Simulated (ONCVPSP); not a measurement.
# PBE ONCV dataset for Pt, scalar-relativistic all-electron reference.

The input file (ONCVPSP 4.0.1):

```
# ATOM AND REFERENCE CONFIGURATION
# atsym  z   nc   nv     iexc    psfile
  Pt 78.00   10    4        4      upf
#
#   n    l    f
    1    0    2.00
    2    0    2.00
    2    1    6.00
    3    0    2.00
    3    1    6.00
    3    2   10.00
    4    0    2.00
    4    1    6.00
    4    2   10.00
    4    3   14.00
    5    0    2.00
    5    1    6.00
    5    2    9.00
    6    0    1.00
#
# PSEUDOPOTENTIAL AND OPTIMIZATION
# lmax
    3
#
#   l,   rc,      ep,       ncon, nbas, qcut
    0    1.65    0.00    4    8    8.00
    1    1.55    0.00    4    7   11.00
    2    1.75    0.00    4    8   10.20
    3    1.45    0.09    5    9    8.70
#
# LOCAL POTENTIAL
# lloc, lpopt,  rc(5),   dvloc0
    4    5    1.40    2.00
#
# VANDERBILT-KLEINMAN-BYLANDER PROJECTORs
# l, nproj, debl
    0    2    2.90
    1    1    3.70
    2    2    3.60
    3    2    1.80
#
# MODEL CORE CHARGE
# icmod, fcfact, rcfact
    3    4.25    1.40
#
# LOG DERIVATIVE ANALYSIS
# epsh1, epsh2, depsh
   -5.00    5.00    0.04
#
# OUTPUT GRID
# rlmax, drl
    6.00    0.01
#
# TEST CONFIGURATIONS
# ncnf
    4
# nvcnf
#   n    l    f
    4
    5    0    2.00
    5    1    6.00
    5    2    9.00
    6    0    0.00
#
    4
    5    0    2.00
    5    1    6.00
    5    2    8.00
    6    0    0.00
#
    4
    5    0    2.00
    5    1    6.00
    5    2    7.00
    6    0    0.00
#
    4
    5    0    2.00
    5    1    6.00
    5    2    9.50
    6    0    0.50
#
```

Command:

```bash
oncvpsp.x < Pt.dat > Pt.out
```

Resulting log (shortened: citation, most of the input echo, consistency checks and plot data are left out):

```
ONCVPSP  (Optimized Norm-Conservinng Vanderbilt PSeudopotential)
scalar-relativistic version 4.0.1

#   n    l    f        energy (Ha)
    1    0    2.00    -2.8825898E+03
    2    0    2.00    -5.0638549E+02
    2    1    6.00    -4.3878888E+02
    3    0    2.00    -1.1894639E+02
    3    1    6.00    -9.9265241E+01
    3    2   10.00    -7.7944108E+01
    4    0    2.00    -2.5560096E+01
    4    1    6.00    -1.9107263E+01
    4    2   10.00    -1.1275922E+01
    4    3   14.00    -2.5752918E+00
    5    0    2.00    -3.7417935E+00
    5    1    6.00    -2.0586542E+00
    5    2    9.00    -2.2568882E-01
    6    0    1.00    -2.0797764E-01

Reference configufation results
  iterations    29
  all-electron total energy (Ha)   -1.84135155D+04

Begin loop to  construct optimized pseudo wave functions
and semi-local pseudopoentials for all angular momenta

Calculating optimized projector #   1

 for l=   0

    Fraction of norm inside rc  0.973614
    Optimizing pswf for qcut=   8.00 a_B^-1,  ecut=  32.03 Ha
    Residual kinetic energy error=  1.08D-06 Ha

    Energy error per electron        Cutoff
         Ha          eV             Ha
         0.01000     0.27211       16.81
         0.00100     0.02721       22.03
         0.00010     0.00272       26.02
         0.00001     0.00027       29.22

Calculating optimized projector #   2

 for l=   0

    Fraction of norm inside rc  0.080645
    Optimizing pswf for qcut=   8.00 a_B^-1,  ecut=  32.03 Ha
    Residual kinetic energy error=  2.31D-06 Ha

    Energy error per electron        Cutoff
         Ha          eV             Ha
         0.01000     0.27211       13.66
         0.00100     0.02721       21.07
         0.00010     0.00272       25.88
         0.00001     0.00027       29.75

Calculating optimized projector #   1

 for l=   1

    Fraction of norm inside rc  0.881684
    Optimizing pswf for qcut=  11.00 a_B^-1,  ecut=  60.48 Ha
    Residual kinetic energy error=  8.48D-08 Ha

    Energy error per electron        Cutoff
         Ha          eV             Ha
         0.01000     0.27211       26.69
         0.00100     0.02721       36.10
         0.00010     0.00272       43.32
         0.00001     0.00027       49.48

   Wellstate for l =  2  n =  7
     eigenvalue =   3.3743
     asymptotic potential =   3.8743
     half-point radius =  3.1003

Calculating optimized projector #   1

 for l=   2

    Fraction of norm inside rc  0.619647
    Optimizing pswf for qcut=  10.21 a_B^-1,  ecut=  52.14 Ha
    Residual kinetic energy error=  7.76D-09 Ha

    Energy error per electron        Cutoff
         Ha          eV             Ha
         0.01000     0.27211       15.27
         0.00100     0.02721       20.33
         0.00010     0.00272       24.82
         0.00001     0.00027       28.78

Calculating optimized projector #   2

 for l=   2

    Fraction of norm inside rc  0.129237
    Optimizing pswf for qcut=  10.21 a_B^-1,  ecut=  52.14 Ha
    Residual kinetic energy error=  1.51D-08 Ha

    Energy error per electron        Cutoff
         Ha          eV             Ha
         0.01000     0.27211       16.78
         0.00100     0.02721       21.33
         0.00010     0.00272       24.71
         0.00001     0.00027       33.88

   Wellstate for l =  3  n =  5
     eigenvalue =   0.0900
     asymptotic potential =   0.5900
     half-point radius = 30.1305

   Wellstate for l =  3  n =  6
     eigenvalue =   1.8900
     asymptotic potential =   2.3900
     half-point radius =  3.8894

Calculating optimized projector #   1

 for l=   3

    Fraction of norm inside rc  0.000005
    Optimizing pswf for qcut=   8.70 a_B^-1,  ecut=  37.86 Ha
    Residual kinetic energy error=  1.03D-07 Ha

    Energy error per electron        Cutoff
         Ha          eV             Ha
         0.01000     0.27211        0.14
         0.00100     0.02721        0.32
         0.00010     0.00272        0.73
         0.00001     0.00027        4.21

Calculating optimized projector #   2

 for l=   3

    Fraction of norm inside rc  0.112809
    Optimizing pswf for qcut=   8.70 a_B^-1,  ecut=  37.86 Ha
    Residual kinetic energy error=  2.45D-02 Ha

    Energy error per electron        Cutoff
         Ha          eV             Ha
         0.01000     0.27211       51.08
         0.00100     0.02721      179.66
         0.00010     0.00272      202.52
         0.00001     0.00027      219.73

Construct Vanderbilt / Kleinmman-Bylander projectors

B matrix Hermiticity error, ll=   0
   1   2    5.7573E-04

  Orthonormal projector coefficients  7.0998E+00 -2.0420E-01

B matrix Hermiticity error, ll=   2
   1   2   -4.5188E-04

  Orthonormal projector coefficients  1.8317E+00 -1.1217E-01

B matrix Hermiticity error, ll=   3
   1   2    7.0496E-07

  Orthonormal projector coefficients  3.2434E+01 -3.0387E+01

Model core correction analysis
  based on d2Exc/dn_idn_j

d2excae - all-electron derivatives

   -2.978615D-02   -2.551563D-02   -1.202580D-02   -1.488350D-03
   -2.551568D-02   -2.492211D-02   -1.505539D-02   -2.178166D-03
   -1.202587D-02   -1.505544D-02   -1.688219D-02   -1.043470D-02
   -1.488298D-03   -2.177929D-03   -1.043361D-02   -2.464985D-02

d2excps - pseudofunction derivatives with no core correction

   -5.295041D-02   -3.326572D-02   -1.429936D-02   -3.415154D-03
   -3.326750D-02   -3.095703D-02   -1.711411D-02   -2.729720D-03
   -1.429982D-02   -1.711428D-02   -1.751724D-02   -1.062072D-02
   -3.416485D-03   -2.729507D-03   -1.061963D-02   -2.483220D-02

rms 2nd derivative error    6.710626E-03

rmatch, rhocmatch    0.8164   17.7689

Teter function model core charge with specified parameters

d2excps - pseudofunction derivatives with core correction

   -2.780111D-02   -2.328375D-02   -1.139260D-02   -1.607115D-03
   -2.328372D-02   -2.410570D-02   -1.491044D-02   -2.176608D-03
   -1.139261D-02   -1.491047D-02   -1.680191D-02   -1.048416D-02
   -1.607062D-03   -2.176368D-03   -1.048307D-02   -2.468337D-02

rms 2nd derivative error    9.828049E-04

Pseudoatom total energy -121.165428

Diagnostic tests using Vanderbilt-Kleinman-Bylander pseudopotentials
  1 or more projectors used as specified by nproj input data

   l    rcore       rmatch      e in        delta e   norm test  slope test

   0   1.6537477   1.7039590  -3.7417935  -0.0000057   1.0004392   1.0004151
   0   1.6537477   1.7039590  -0.2079776   0.0000022   1.0000187   1.0000210

   1   1.5577201   1.6050159  -2.0586542  -0.0000059   0.9999942   1.0000026

   2   1.7556949   1.8090016  -0.2256888  -0.0000005   1.0000947   1.0001061
   2   1.7556949   1.8090016   3.3743112   0.0000688   1.0002631   1.0002631

   3   1.4585175   1.5028013   0.0900000   0.0000711   1.0017436   1.0017436
run_diag: lschvkbbe ERROR   2   4   3  60  1.89000001E+00  1.65100001E+00
   3   1.4585175   1.5028013   1.8900000  -0.2390000   4.0238674   2.3260608

 Testing for bound ghosts
   n   l    E NL Schr. Eq   E Basis Diag.   E Cutoff

   1   0       -3.741799       -3.741799     96.99
   2   0       -0.207975       -0.165447     96.99

   2   1       -2.058660       -2.058652     64.25

   3   2       -0.225689       -0.222864    111.73

       3                       -0.185045    229.93  WARNING - GHOST(-)

 Testing for highly-localized positive-energy ghosts
       l    <radius>/rc     E Basis Diag.   E Cutoff

       1        0.614675       47.349817     64.25  WARNING - GHOST(+)

Test configuration 0

   n   l     f        eae           eps        diff
   1   0  2.0000-2882.58977367
   2   0  2.0000 -506.38549181
   2   1  6.0000 -438.78887724
   3   0  2.0000 -118.94638657
   3   1  6.0000  -99.26524108
   3   2 10.0000  -77.94410828
   4   0  2.0000  -25.56009571
   4   1  6.0000  -19.10726267
   4   2 10.0000  -11.27592159
   4   3 14.0000   -2.57529182
   5   0  2.0000   -3.74179352   -3.74179917   -5.66D-06
   5   1  6.0000   -2.05865417   -2.05866010   -5.93D-06
   5   2  9.0000   -0.22568882   -0.22568933   -5.15D-07
   6   0  1.0000   -0.20797764   -0.20797545    2.19D-06

    Total energies and differences
      AE_ref= -1.84135155D+04  AE_tst= -1.84135155D+04  dif=  0.00D+00
      PS_ref= -1.21165428D+02  PS_tst= -1.21165428D+02  dif=  8.53D-14
      PSP excitation error= -8.53D-14

Test configuration 1

   n   l     f        eae           eps        diff
   1   0  2.0000-2882.89240984
   2   0  2.0000 -506.68531004
   2   1  6.0000 -439.08875233
   3   0  2.0000 -119.24688898
   3   1  6.0000  -99.56574982
   3   2 10.0000  -78.24436605
   4   0  2.0000  -25.86106209
   4   1  6.0000  -19.40820667
   4   2 10.0000  -11.57675623
   4   3 14.0000   -2.87621042
   5   0  2.0000   -4.04436786   -4.04567319   -1.31D-03
   5   1  6.0000   -2.36315234   -2.36334806   -1.96D-04
   5   2  9.0000   -0.52566799   -0.52558811    7.99D-05

    Total energies and differences
      AE_ref= -1.84135155D+04  AE_tst= -1.84131776D+04  dif=  3.38D-01
      PS_ref= -1.21165428D+02  PS_tst= -1.20827337D+02  dif=  3.38D-01
      PSP excitation error= -2.07D-04

Test configuration 2

   n   l     f        eae           eps        diff
   1   0  2.0000-2883.36447650
   2   0  2.0000 -507.15873813
   2   1  6.0000 -439.56215014
   3   0  2.0000 -119.71931376
   3   1  6.0000 -100.03816843
   3   2 10.0000  -78.71701409
   4   0  2.0000  -26.33295258
   4   1  6.0000  -19.88008133
   4   2 10.0000  -12.04865177
   4   3 14.0000   -3.34775115
   5   0  2.0000   -4.51160619   -4.51328352   -1.68D-03
   5   1  6.0000   -2.82397749   -2.82447808   -5.01D-04
   5   2  8.0000   -0.95099938   -0.95100106   -1.68D-06

    Total energies and differences
      AE_ref= -1.84135155D+04  AE_tst= -1.84124439D+04  dif=  1.07D+00
      PS_ref= -1.21165428D+02  PS_tst= -1.20093565D+02  dif=  1.07D+00
      PSP excitation error= -2.39D-04

Test configuration 3

   n   l     f        eae           eps        diff
   1   0  2.0000-2883.90083496
   2   0  2.0000 -507.69692379
   2   1  6.0000 -440.10034570
   3   0  2.0000 -120.25504433
   3   1  6.0000 -100.57389057
   3   2 10.0000  -79.25320425
   4   0  2.0000  -26.86717748
   4   1  6.0000  -20.41421329
   4   2 10.0000  -12.58272502
   4   3 14.0000   -3.88099001
   5   0  2.0000   -5.03602414   -5.03903208   -3.01D-03
   5   1  6.0000   -3.33861310   -3.33997209   -1.36D-03
   5   2  7.0000   -1.42458938   -1.42497215   -3.83D-04

    Total energies and differences
      AE_ref= -1.84135155D+04  AE_tst= -1.84112599D+04  dif=  2.26D+00
      PS_ref= -1.21165428D+02  PS_tst= -1.18909212D+02  dif=  2.26D+00
      PSP excitation error= -6.41D-04

Test configuration 4

   n   l     f        eae           eps        diff
   1   0  2.0000-2882.54371298
   2   0  2.0000 -506.33754403
   2   1  6.0000 -438.74098209
   3   0  2.0000 -118.89879699
   3   1  6.0000  -99.21765663
   3   2 10.0000  -77.89636694
   4   0  2.0000  -25.51269501
   4   1  6.0000  -19.05983556
   4   2 10.0000  -11.22840755
   4   3 14.0000   -2.52783224
   5   0  2.0000   -3.69568628   -3.69643134   -7.45D-04
   5   1  6.0000   -2.01515659   -2.01524252   -8.59D-05
   5   2  9.5000   -0.19365037   -0.19360687    4.35D-05
   6   0  0.5000   -0.19340799   -0.19350897   -1.01D-04

    Total energies and differences
      AE_ref= -1.84135155D+04  AE_tst= -1.84135200D+04  dif= -4.50D-03
      PS_ref= -1.21165428D+02  PS_tst= -1.21169820D+02  dif= -4.39D-03
      PSP excitation error= -1.12D-04
```

Note: ghosts flagged at negative energy: f at -5.0 eV; GHOST(+) flags only above 600 eV. A true bound ghost makes a file unfit for plane-wave use.

The run took about 5.1 s on one core of a shared server CPU.
